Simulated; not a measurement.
Calculation: B3LYP-D3(BJ)/def2-TZVP run with an electronic-structure code. In this run the bonds changed from the drawn structure [CH2][SiH2][CH2]. No frequencies were computed at this level; a stability line speaks of the orbitals, not of the geometry.

Input:
```yaml
crystal:
  periodic: [false, false, false]
  atoms:
    - { symbol: C, position_ang: [-1.499517, -0.597713, 0.052259] }
    - { symbol: Si, position_ang: [-0.20307, 0.761911, 0.0343] }
    - { symbol: C, position_ang: [1.432434, -0.051935, -0.200051] }
    - { symbol: H, position_ang: [-1.056031, -1.385405, 0.71325] }
    - { symbol: H, position_ang: [-1.50194, -1.017839, -0.969969] }
    - { symbol: H, position_ang: [-0.460853, 1.732703, -1.02867] }
    - { symbol: H, position_ang: [-0.295463, 1.466809, 1.332365] }
    - { symbol: H, position_ang: [2.196104, 0.206419, 0.540853] }
    - { symbol: H, position_ang: [1.388337, -1.114951, -0.474337] }
basis:
  gaussian: { orbitals: def2-tzvp }
hamiltonian:
  xc: b3lyp
  dispersion: d3bj
relax:
  max_steps: 150
```

Output:

```
Functional definition: B3LYP
885 factors; their error is unknown
mean field evaluation 1: about -10039.5332 eV, gradient 5.3e1 eV
mean field evaluation 2: about -10025.6065 eV, gradient 7.3e1 eV
mean field evaluation 4: about -10046.4743 eV, gradient 5.9e0 eV
mean field evaluation 8: about -10046.6159 eV, gradient 1.1e-1 eV
mean field evaluation 16: about -10046.6250 eV, gradient 3.0e-3 eV
mean field -10046.62503784 eV, -369.2066602935 hartree, gradient 1.9e-5 eV, S^2 0.000000; 0 other end points of the search recorded, 0 dependent functions left out
reference -10046.62529679 eV, -369.2066698100 hartree; 16, 16 occupied and 119, 119 virtual orbitals, 885 factors
relax step   1: F+E_penalty+E_count = -10046.91727937 eV  Δ(F+E_penalty+E_count) = +0.000e0 eV  max|allowed force component| = 3.230e0 eV/Å  Δτ_max = 0.0000 Å  (30 SCF iters, accepted)
these checks for a lower state are left out or cut short: starts, cluster_reference, orbital_swaps, neighbouring_geometries, increment
885 factors; their error is unknown
mean field -10047.35272417 eV, -369.2334022728 hartree, gradient 8.6e-6 eV, S^2 0.000000; 0 other end points of the search recorded, 0 dependent functions left out
reference -10047.35297925 eV, -369.2334116471 hartree; 16, 16 occupied and 119, 119 virtual orbitals, 885 factors
relax step   2: F+E_penalty+E_count = -10047.64302654 eV  Δ(F+E_penalty+E_count) = -7.257e-1 eV  max|allowed force component| = 1.565e0 eV/Å  Δτ_max = 0.1948 Å  (36 SCF iters, accepted)
these checks for a lower state are left out or cut short: starts, cluster_reference, orbital_swaps, neighbouring_geometries, increment
885 factors; their error is unknown
mean field evaluation 32: about -10047.7570 eV, gradient 2.1e-3 eV
mean field -10047.75697969 eV, -369.2482583892 hartree, gradient 1.3e-5 eV, S^2 0.000000; 0 other end points of the search recorded, 0 dependent functions left out
reference -10047.75723532 eV, -369.2482677837 hartree; 16, 16 occupied and 119, 119 virtual orbitals, 885 factors
relax step   3: F+E_penalty+E_count = -10048.04918733 eV  Δ(F+E_penalty+E_count) = -4.062e-1 eV  max|allowed force component| = 1.231e0 eV/Å  Δτ_max = 0.1926 Å  (30 SCF iters, accepted)
these checks for a lower state are left out or cut short: starts, cluster_reference, orbital_swaps, neighbouring_geometries, increment
885 factors; their error is unknown
mean field -10048.16964423 eV, -369.2634235314 hartree, gradient 1.1e-5 eV, S^2 0.000000; 0 other end points of the search recorded, 0 dependent functions left out
reference -10048.16989762 eV, -369.2634328435 hartree; 16, 16 occupied and 119, 119 virtual orbitals, 885 factors
relax step   4: F+E_penalty+E_count = -10048.46638983 eV  Δ(F+E_penalty+E_count) = -4.172e-1 eV  max|allowed force component| = 1.265e0 eV/Å  Δτ_max = 0.1955 Å  (30 SCF iters, accepted)
these checks for a lower state are left out or cut short: starts, cluster_reference, orbital_swaps, neighbouring_geometries, increment
885 factors; their error is unknown
mean field -10048.67220542 eV, -369.2818923147 hartree, gradient 1.2e-5 eV, S^2 0.000000; 0 other end points of the search recorded, 0 dependent functions left out
reference -10048.67245636 eV, -369.2819015364 hartree; 16, 16 occupied and 119, 119 virtual orbitals, 885 factors
relax step   5: F+E_penalty+E_count = -10048.97236463 eV  Δ(F+E_penalty+E_count) = -5.060e-1 eV  max|allowed force component| = 1.545e0 eV/Å  Δτ_max = 0.1960 Å  (36 SCF iters, accepted)
these checks for a lower state are left out or cut short: starts, cluster_reference, orbital_swaps, neighbouring_geometries, increment
885 factors; their error is unknown
mean field -10049.36726798 eV, -369.3074353924 hartree, gradient 1.7e-5 eV, S^2 0.000000; 0 other end points of the search recorded, 0 dependent functions left out
reference -10049.36751692 eV, -369.3074445407 hartree; 16, 16 occupied and 119, 119 virtual orbitals, 885 factors
relax step   6: F+E_penalty+E_count = -10049.64674603 eV  Δ(F+E_penalty+E_count) = -6.744e-1 eV  max|allowed force component| = 1.788e0 eV/Å  Δτ_max = 0.1951 Å  (34 SCF iters, accepted)
these checks for a lower state are left out or cut short: starts, cluster_reference, orbital_swaps, neighbouring_geometries, increment
885 factors; their error is unknown
mean field evaluation 64: about -10049.9480 eV, gradient 5.4e-3 eV
mean field -10049.94801372 eV, -369.3287774048 hartree, gradient 8.3e-6 eV, S^2 0.000000; 0 other end points of the search recorded, 0 dependent functions left out
reference -10049.94826222 eV, -369.3287865371 hartree; 16, 16 occupied and 119, 119 virtual orbitals, 885 factors
relax step   7: F+E_penalty+E_count = -10050.22493735 eV  Δ(F+E_penalty+E_count) = -5.782e-1 eV  max|allowed force component| = 1.507e0 eV/Å  Δτ_max = 0.1946 Å  (34 SCF iters, accepted)
these checks for a lower state are left out or cut short: starts, cluster_reference, orbital_swaps, neighbouring_geometries, increment
885 factors; their error is unknown
mean field -10050.04342505 eV, -369.3322837063 hartree, gradient 8.6e-6 eV, S^2 0.000000; 0 other end points of the search recorded, 0 dependent functions left out
reference -10050.04367275 eV, -369.3322928094 hartree; 16, 16 occupied and 119, 119 virtual orbitals, 885 factors
relax step   8: F+E_penalty+E_count = -10050.31961202 eV  Δ(F+E_penalty+E_count) = -9.467e-2 eV  max|allowed force component| = 5.669e-1 eV/Å  Δτ_max = 0.0652 Å  (31 SCF iters, accepted)
these checks for a lower state are left out or cut short: starts, cluster_reference, orbital_swaps, neighbouring_geometries, increment
885 factors; their error is unknown
mean field -10050.05722341 eV, -369.3327907868 hartree, gradient 8.8e-6 eV, S^2 0.000000; 0 other end points of the search recorded, 0 dependent functions left out
reference -10050.05746995 eV, -369.3327998469 hartree; 16, 16 occupied and 119, 119 virtual orbitals, 885 factors
relax step   9: F+E_penalty+E_count = -10050.33366036 eV  Δ(F+E_penalty+E_count) = -1.405e-2 eV  max|allowed force component| = 8.298e-2 eV/Å  Δτ_max = 0.0838 Å  (30 SCF iters, accepted)
these checks for a lower state are left out or cut short: starts, cluster_reference, orbital_swaps, neighbouring_geometries, increment
885 factors; their error is unknown
mean field -10050.06241385 eV, -369.3329815322 hartree, gradient 8.6e-6 eV, S^2 0.000000; 0 other end points of the search recorded, 0 dependent functions left out
reference -10050.06266077 eV, -369.3329906061 hartree; 16, 16 occupied and 119, 119 virtual orbitals, 885 factors
relax step  10: F+E_penalty+E_count = -10050.33897652 eV  Δ(F+E_penalty+E_count) = -5.316e-3 eV  max|allowed force component| = 1.456e-2 eV/Å  Δτ_max = 0.0402 Å  (31 SCF iters, accepted)
these checks for a lower state are left out or cut short: starts, cluster_reference, orbital_swaps, neighbouring_geometries, increment
885 factors; their error is unknown
mean field -10050.06242407 eV, -369.3329819075 hartree, gradient 8.7e-6 eV, S^2 0.000000; 0 other end points of the search recorded, 0 dependent functions left out
reference -10050.06267104 eV, -369.3329909836 hartree; 16, 16 occupied and 119, 119 virtual orbitals, 885 factors
relax step  11: F+E_penalty+E_count = -10050.33900477 eV  Δ(F+E_penalty+E_count) = -2.825e-5 eV  max|allowed force component| = 3.218e-3 eV/Å  Δτ_max = 0.0026 Å  (31 SCF iters, accepted)
885 factors; their error is unknown
mean field evaluation 96: about -10050.0512 eV, gradient 1.4e-4 eV
mean field -10050.06242407 eV, -369.3329819075 hartree, gradient 8.7e-6 eV, S^2 0.000000; 1 other end points of the search recorded, 0 dependent functions left out
reference -10050.06267104 eV, -369.3329909836 hartree; 16, 16 occupied and 119, 119 virtual orbitals, 885 factors
Total energy: -10050.33925175 eV, -369.3431551371 hartree
Atom 0 at    -0.619761    -0.739226     0.048190 Å, force     0.003218    -0.002877     0.001481 eV/Å
Atom 1 at    -0.254937     1.075802     0.030748 Å, force    -0.000575     0.002619     0.000830 eV/Å
Atom 2 at     0.884886    -0.379037    -0.080199 Å, force    -0.001943    -0.001802    -0.001387 eV/Å
Atom 3 at    -0.919905    -1.212668     0.975789 Å, force    -0.001545     0.000034    -0.001933 eV/Å
Atom 4 at    -1.076623    -1.199131    -0.820374 Å, force    -0.001380     0.000849     0.001615 eV/Å
Atom 5 at    -0.546596     1.860888    -1.180941 Å, force     0.000488    -0.000019    -0.001764 eV/Å
Atom 6 at    -0.331248     1.841313     1.286918 Å, force     0.000237    -0.000765     0.000729 eV/Å
Atom 7 at     1.510648    -0.631281     0.768009 Å, force     0.000337     0.001174    -0.001778 eV/Å
Atom 8 at     1.353538    -0.616661    -1.028140 Å, force     0.001164     0.000789     0.002209 eV/Å
Dipole moment:     0.002328    -0.009674    -0.000293 e Å
```

Cost: about 29 core-seconds (a rough figure).
